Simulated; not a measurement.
One composition, many first guesses: F2H3Si2. Multiplicity 2 throughout.

Calculation: PBE0/def2-TZVP, unrestricted.

|  | start | first stationary point | final structure | point group | ΔE (kcal/mol) |
|---|---|---|---|---|---|
| A | F[SiH](F)[SiH2] | minimum | same bonds | C1 | 0.0 |
| B | F[Si](F)[SiH3] | minimum | same bonds | Cs | 2.7 |
| C | F[SiH][SiH2]F | minimum | same bonds | C1 | 9.4 |

ΔE is the electronic energy of the final structure above the lowest one found. Bonds are judged by distance (1.2 times the sum of covalent radii, 1.32 for bridging hydrogen, 1.5 where pieces are held stiffly; atoms across a flat four-ring of two O, N, S or halogen bridges, and doubly bridged s-block atoms, are not joined). An optimiser finds the nearest stationary point, so a lower structure may exist. Each isomer stands in the conformation that its start led to.
